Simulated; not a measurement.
# Molecular dynamics of CH8Ge

Input file:

```yaml
crystal:
  periodic: [false, false, false]
  atoms:
    - { symbol: Ge, position_ang: [0.094626, -0.26517, -0.00232] }
    - { symbol: C, position_ang: [0.012543, -0.043254, 2.279538] }
    - { symbol: H, position_ang: [-1.075131, 0.057596, 2.384105] }
    - { symbol: H, position_ang: [0.388394, -0.688631, 3.094592] }
    - { symbol: H, position_ang: [0.510538, 0.932255, 2.344725] }
    - { symbol: H, position_ang: [1.440304, 0.038599, -0.673217] }
    - { symbol: H, position_ang: [-0.653906, 1.123305, 0.046262] }
    - { symbol: H, position_ang: [-0.904388, -1.213941, -0.683789] }
    - { symbol: H, position_ang: [0.899753, -1.790674, 0.68388] }
    - { symbol: H, position_ang: [0.526768, -1.054381, 1.474524] }
basis:
  gaussian: { orbitals: def2-SVP }
hamiltonian:
  xc: r2scanh
md:
  timestep: 0.5
  n_steps: 200
  ensemble: nve
  temperature: 100.0
  initial_velocities: maxwell_boltzmann
  seed: 4722
```

Run as:

```bash
$ dft run input.yaml --threads 2 --pin off --max-ram 3072MiB --backend cpu --events-out ev --progress --plain --runs-dir out
```

It starts at the highest image of a converged band. Of that band: Neighbouring images differ by up to 2.9 eV, so the band resolves the path poorly. A vibrational analysis at the climbing image gives one clearly imaginary mode, 1856i cm⁻¹: a first-order saddle point.

Output, in part (one step line in 3, the closing report, with atoms numbered from 0):

```
md step     0: t =     0.00 fs  T =   100.0 K  F+E_penalty+E_count = -57672.32998918 eV  E_kin = 0.103408 eV  conserved = -57672.22658118 eV  (24 SCF iters)
md step     3: t =     1.50 fs  T =    71.9 K  F+E_penalty+E_count = -57672.30049325 eV  E_kin = 0.074318 eV  conserved = -57672.22617476 eV  (25 SCF iters)
md step     6: t =     3.00 fs  T =    33.6 K  F+E_penalty+E_count = -57672.26051453 eV  E_kin = 0.034772 eV  conserved = -57672.22574230 eV  (21 SCF iters)
md step     9: t =     4.50 fs  T =    36.2 K  F+E_penalty+E_count = -57672.26341288 eV  E_kin = 0.037416 eV  conserved = -57672.22599691 eV  (22 SCF iters)
md step    12: t =     6.00 fs  T =    52.6 K  F+E_penalty+E_count = -57672.28075664 eV  E_kin = 0.054433 eV  conserved = -57672.22632405 eV  (25 SCF iters)
md step    15: t =     7.50 fs  T =    49.0 K  F+E_penalty+E_count = -57672.27668750 eV  E_kin = 0.050663 eV  conserved = -57672.22602412 eV  (26 SCF iters)
md step    18: t =     9.00 fs  T =    52.0 K  F+E_penalty+E_count = -57672.27981211 eV  E_kin = 0.053753 eV  conserved = -57672.22605933 eV  (25 SCF iters)
md step    21: t =    10.50 fs  T =    60.8 K  F+E_penalty+E_count = -57672.28899349 eV  E_kin = 0.062860 eV  conserved = -57672.22613326 eV  (25 SCF iters)
md step    24: t =    12.00 fs  T =    72.5 K  F+E_penalty+E_count = -57672.30061437 eV  E_kin = 0.074961 eV  conserved = -57672.22565291 eV  (24 SCF iters)
md step    27: t =    13.50 fs  T =   142.9 K  F+E_penalty+E_count = -57672.37310206 eV  E_kin = 0.147729 eV  conserved = -57672.22537301 eV  (24 SCF iters)
md step    30: t =    15.00 fs  T =   308.7 K  F+E_penalty+E_count = -57672.54506648 eV  E_kin = 0.319201 eV  conserved = -57672.22586573 eV  (23 SCF iters)
md step    33: t =    16.50 fs  T =   509.4 K  F+E_penalty+E_count = -57672.75468552 eV  E_kin = 0.526720 eV  conserved = -57672.22796558 eV  (23 SCF iters)
md step    36: t =    18.00 fs  T =   563.5 K  F+E_penalty+E_count = -57672.81021825 eV  E_kin = 0.582666 eV  conserved = -57672.22755212 eV  (25 SCF iters)
md step    39: t =    19.50 fs  T =   674.2 K  F+E_penalty+E_count = -57672.92147942 eV  E_kin = 0.697216 eV  conserved = -57672.22426357 eV  (21 SCF iters)
md step    42: t =    21.00 fs  T =  1081.8 K  F+E_penalty+E_count = -57673.34927916 eV  E_kin = 1.118687 eV  conserved = -57672.23059265 eV  (23 SCF iters)
md step    45: t =    22.50 fs  T =  1212.0 K  F+E_penalty+E_count = -57673.48107413 eV  E_kin = 1.253301 eV  conserved = -57672.22777360 eV  (22 SCF iters)
md step    48: t =    24.00 fs  T =  1269.9 K  F+E_penalty+E_count = -57673.53811795 eV  E_kin = 1.313168 eV  conserved = -57672.22494961 eV  (22 SCF iters)
md step    51: t =    25.50 fs  T =  1597.1 K  F+E_penalty+E_count = -57673.87802363 eV  E_kin = 1.651556 eV  conserved = -57672.22646741 eV  (23 SCF iters)
md step    54: t =    27.00 fs  T =  2016.5 K  F+E_penalty+E_count = -57674.31519188 eV  E_kin = 2.085230 eV  conserved = -57672.22996207 eV  (22 SCF iters)
md step    57: t =    28.50 fs  T =  2154.2 K  F+E_penalty+E_count = -57674.45545921 eV  E_kin = 2.227612 eV  conserved = -57672.22784722 eV  (22 SCF iters)
md step    60: t =    30.00 fs  T =  2253.4 K  F+E_penalty+E_count = -57674.55604189 eV  E_kin = 2.330186 eV  conserved = -57672.22585611 eV  (22 SCF iters)
md step    63: t =    31.50 fs  T =  2489.4 K  F+E_penalty+E_count = -57674.80354161 eV  E_kin = 2.574281 eV  conserved = -57672.22926100 eV  (22 SCF iters)
md step    66: t =    33.00 fs  T =  2542.4 K  F+E_penalty+E_count = -57674.85617283 eV  E_kin = 2.628999 eV  conserved = -57672.22717340 eV  (21 SCF iters)
md step    69: t =    34.50 fs  T =  2575.7 K  F+E_penalty+E_count = -57674.88974380 eV  E_kin = 2.663525 eV  conserved = -57672.22621865 eV  (22 SCF iters)
md step    72: t =    36.00 fs  T =  2716.9 K  F+E_penalty+E_count = -57675.03673738 eV  E_kin = 2.809460 eV  conserved = -57672.22727745 eV  (22 SCF iters)
md step    75: t =    37.50 fs  T =  2842.7 K  F+E_penalty+E_count = -57675.16859602 eV  E_kin = 2.939581 eV  conserved = -57672.22901530 eV  (22 SCF iters)
md step    78: t =    39.00 fs  T =  2801.4 K  F+E_penalty+E_count = -57675.12359124 eV  E_kin = 2.896893 eV  conserved = -57672.22669810 eV  (22 SCF iters)
md step    81: t =    40.50 fs  T =  2876.6 K  F+E_penalty+E_count = -57675.20038390 eV  E_kin = 2.974655 eV  conserved = -57672.22572884 eV  (23 SCF iters)
md step    84: t =    42.00 fs  T =  3131.1 K  F+E_penalty+E_count = -57675.46736353 eV  E_kin = 3.237856 eV  conserved = -57672.22950796 eV  (24 SCF iters)
md step    87: t =    43.50 fs  T =  3181.7 K  F+E_penalty+E_count = -57675.51769301 eV  E_kin = 3.290154 eV  conserved = -57672.22753908 eV  (23 SCF iters)
md step    90: t =    45.00 fs  T =  3162.9 K  F+E_penalty+E_count = -57675.49700546 eV  E_kin = 3.270662 eV  conserved = -57672.22634302 eV  (22 SCF iters)
md step    93: t =    46.50 fs  T =  3235.3 K  F+E_penalty+E_count = -57675.57190587 eV  E_kin = 3.345518 eV  conserved = -57672.22638743 eV  (22 SCF iters)
md step    96: t =    48.00 fs  T =  3382.2 K  F+E_penalty+E_count = -57675.72543093 eV  E_kin = 3.497514 eV  conserved = -57672.22791728 eV  (21 SCF iters)
md step    99: t =    49.50 fs  T =  3432.0 K  F+E_penalty+E_count = -57675.77700711 eV  E_kin = 3.548975 eV  conserved = -57672.22803213 eV  (21 SCF iters)
md step   102: t =    51.00 fs  T =  3395.7 K  F+E_penalty+E_count = -57675.73810416 eV  E_kin = 3.511436 eV  conserved = -57672.22666827 eV  (22 SCF iters)
md step   105: t =    52.50 fs  T =  3377.7 K  F+E_penalty+E_count = -57675.72136057 eV  E_kin = 3.492810 eV  conserved = -57672.22855076 eV  (22 SCF iters)
md step   108: t =    54.00 fs  T =  3249.1 K  F+E_penalty+E_count = -57675.58635279 eV  E_kin = 3.359866 eV  conserved = -57672.22648727 eV  (21 SCF iters)
md step   111: t =    55.50 fs  T =  3184.6 K  F+E_penalty+E_count = -57675.51938399 eV  E_kin = 3.293083 eV  conserved = -57672.22630080 eV  (21 SCF iters)
md step   114: t =    57.00 fs  T =  3228.0 K  F+E_penalty+E_count = -57675.56499434 eV  E_kin = 3.337982 eV  conserved = -57672.22701207 eV  (21 SCF iters)
md step   117: t =    58.50 fs  T =  3287.9 K  F+E_penalty+E_count = -57675.62747678 eV  E_kin = 3.399921 eV  conserved = -57672.22755584 eV  (22 SCF iters)
md step   120: t =    60.00 fs  T =  3291.6 K  F+E_penalty+E_count = -57675.63113946 eV  E_kin = 3.403758 eV  conserved = -57672.22738143 eV  (23 SCF iters)
md step   123: t =    61.50 fs  T =  3292.3 K  F+E_penalty+E_count = -57675.63069162 eV  E_kin = 3.404522 eV  conserved = -57672.22616967 eV  (22 SCF iters)
md step   126: t =    63.00 fs  T =  3382.1 K  F+E_penalty+E_count = -57675.72542987 eV  E_kin = 3.497388 eV  conserved = -57672.22804213 eV  (21 SCF iters)
md step   129: t =    64.50 fs  T =  3418.1 K  F+E_penalty+E_count = -57675.76126503 eV  E_kin = 3.534635 eV  conserved = -57672.22662984 eV  (21 SCF iters)
md step   132: t =    66.00 fs  T =  3489.1 K  F+E_penalty+E_count = -57675.83532849 eV  E_kin = 3.607972 eV  conserved = -57672.22735637 eV  (21 SCF iters)
md step   135: t =    67.50 fs  T =  3531.2 K  F+E_penalty+E_count = -57675.87985367 eV  E_kin = 3.651578 eV  conserved = -57672.22827570 eV  (21 SCF iters)
md step   138: t =    69.00 fs  T =  3445.3 K  F+E_penalty+E_count = -57675.79013694 eV  E_kin = 3.562703 eV  conserved = -57672.22743443 eV  (21 SCF iters)
md step   141: t =    70.50 fs  T =  3334.9 K  F+E_penalty+E_count = -57675.67492990 eV  E_kin = 3.448561 eV  conserved = -57672.22636874 eV  (21 SCF iters)
md step   144: t =    72.00 fs  T =  3330.1 K  F+E_penalty+E_count = -57675.67066258 eV  E_kin = 3.443603 eV  conserved = -57672.22705947 eV  (21 SCF iters)
md step   147: t =    73.50 fs  T =  3333.8 K  F+E_penalty+E_count = -57675.67613484 eV  E_kin = 3.447398 eV  conserved = -57672.22873645 eV  (23 SCF iters)
md step   150: t =    75.00 fs  T =  3203.7 K  F+E_penalty+E_count = -57675.53901012 eV  E_kin = 3.312918 eV  conserved = -57672.22609212 eV  (23 SCF iters)
md step   153: t =    76.50 fs  T =  3174.4 K  F+E_penalty+E_count = -57675.50908962 eV  E_kin = 3.282607 eV  conserved = -57672.22648285 eV  (21 SCF iters)
md step   156: t =    78.00 fs  T =  3235.2 K  F+E_penalty+E_count = -57675.57273439 eV  E_kin = 3.345463 eV  conserved = -57672.22727169 eV  (21 SCF iters)
md step   159: t =    79.50 fs  T =  3289.8 K  F+E_penalty+E_count = -57675.62851807 eV  E_kin = 3.401938 eV  conserved = -57672.22658039 eV  (22 SCF iters)
md step   162: t =    81.00 fs  T =  3397.5 K  F+E_penalty+E_count = -57675.74004949 eV  E_kin = 3.513263 eV  conserved = -57672.22678680 eV  (22 SCF iters)
md step   165: t =    82.50 fs  T =  3542.4 K  F+E_penalty+E_count = -57675.89121568 eV  E_kin = 3.663150 eV  conserved = -57672.22806558 eV  (21 SCF iters)
md step   168: t =    84.00 fs  T =  3561.1 K  F+E_penalty+E_count = -57675.91200236 eV  E_kin = 3.682488 eV  conserved = -57672.22951407 eV  (22 SCF iters)
md step   171: t =    85.50 fs  T =  3366.6 K  F+E_penalty+E_count = -57675.70706139 eV  E_kin = 3.481310 eV  conserved = -57672.22575100 eV  (22 SCF iters)
md step   174: t =    87.00 fs  T =  3335.9 K  F+E_penalty+E_count = -57675.67602094 eV  E_kin = 3.449638 eV  conserved = -57672.22638267 eV  (22 SCF iters)
md step   177: t =    88.50 fs  T =  3420.6 K  F+E_penalty+E_count = -57675.76607214 eV  E_kin = 3.537157 eV  conserved = -57672.22891524 eV  (21 SCF iters)
md step   180: t =    90.00 fs  T =  3332.7 K  F+E_penalty+E_count = -57675.67353445 eV  E_kin = 3.446321 eV  conserved = -57672.22721349 eV  (22 SCF iters)
md step   183: t =    91.50 fs  T =  3215.5 K  F+E_penalty+E_count = -57675.55091795 eV  E_kin = 3.325087 eV  conserved = -57672.22583067 eV  (22 SCF iters)
md step   186: t =    93.00 fs  T =  3232.5 K  F+E_penalty+E_count = -57675.56928312 eV  E_kin = 3.342683 eV  conserved = -57672.22660021 eV  (21 SCF iters)
md step   189: t =    94.50 fs  T =  3282.8 K  F+E_penalty+E_count = -57675.62311977 eV  E_kin = 3.394680 eV  conserved = -57672.22843984 eV  (24 SCF iters)
md step   192: t =    96.00 fs  T =  3213.4 K  F+E_penalty+E_count = -57675.54874883 eV  E_kin = 3.322892 eV  conserved = -57672.22585699 eV  (23 SCF iters)
md step   195: t =    97.50 fs  T =  3291.4 K  F+E_penalty+E_count = -57675.62971528 eV  E_kin = 3.403524 eV  conserved = -57672.22619158 eV  (22 SCF iters)
md step   198: t =    99.00 fs  T =  3469.7 K  F+E_penalty+E_count = -57675.81766293 eV  E_kin = 3.587901 eV  conserved = -57672.22976234 eV  (22 SCF iters)
md step   200: t =   100.00 fs  T =  3440.8 K  F+E_penalty+E_count = -57675.78674742 eV  E_kin = 3.558108 eV  conserved = -57672.22863984 eV  (23 SCF iters)
Total energy: -57675.78675970 eV, -2119.5460693668 hartree
Atom 0 at     0.088500    -0.348147    -0.816284 Å, force    -0.203301     0.549128    -0.209991 eV/Å
Atom 1 at     0.094755     0.295183     6.145241 Å, force     0.270912    -0.018805    -0.551177 eV/Å
Atom 2 at    -0.688776    -0.456451     6.359109 Å, force     0.017073     0.453651     0.034188 eV/Å
Atom 3 at    -0.311232     1.126796     5.507337 Å, force     0.248507    -0.868850     0.234851 eV/Å
Atom 4 at     0.907103    -0.289493     5.593329 Å, force    -0.688955     1.093583     0.819107 eV/Å
Atom 5 at     1.044619     0.172817     0.251791 Å, force     0.096125     0.320720    -0.228869 eV/Å
Atom 6 at    -1.358592    -0.063037    -0.441248 Å, force    -0.105979     0.334278    -0.063294 eV/Å
Atom 7 at     0.389748    -0.137240    -2.306953 Å, force     0.068750     0.655592     0.193168 eV/Å
Atom 8 at     0.193402    -1.796177    -0.797501 Å, force     0.144369    -1.859691     0.309205 eV/Å
Atom 9 at     0.417817     0.792988     7.091797 Å, force     0.152498    -0.659608    -0.537188 eV/Å
Dipole moment:     0.008682     0.058605     0.010120 e Å
```

The run went to its last step. The conserved energy stayed within 0.41 meV per atom of its start (net change -0.21 meV per atom), so the integration is sound. The kinetic energy rose, since the run started high on the potential surface and went downhill. It ends in pieces (CH4 + GeH4), so much of that is their flight and rotation, not heat. A run of 0.1 ps of so small a system gives no equilibrium averages. The orbitals stay closed-shell, which can raise the energy where a bond breaks towards radicals; this wasn't checked here.

Between its relaxed ends the band would form Ge1–H9, C2–H10 and break Ge1–C2, H9–H10. These pairs go: Ge1–H9 1.86 → 1.45 Å, C2–H10 1.39 → 1.12 Å, Ge1–C2 2.29 → 6.99 Å, H9–H10 1.14 → 8.31 Å. In the last frame they stand as after the step (other bonds may differ from the relaxed reactants and products). Also parted: Ge1–H10 1.73 → 8.00 Å. It ends as CH4 + GeH4. Pairs count as bonded within 1.25 times the sum of covalent radii (0.12 Å more for H–H).

Last frame:

```xyz
10
Properties=species:S:1:pos:R:3
Ge 0.088 -0.348 -0.816
C 0.095 0.295 6.145
H -0.689 -0.457 6.359
H -0.311 1.127 5.507
H 0.907 -0.289 5.593
H 1.045 0.173 0.252
H -1.359 -0.063 -0.441
H 0.390 -0.137 -2.307
H 0.193 -1.796 -0.797
H 0.418 0.793 7.092
```

Time of the run: 6.9 min on 2 threads of Arm Neoverse V1 (shared host), peak memory 0.2 GiB.
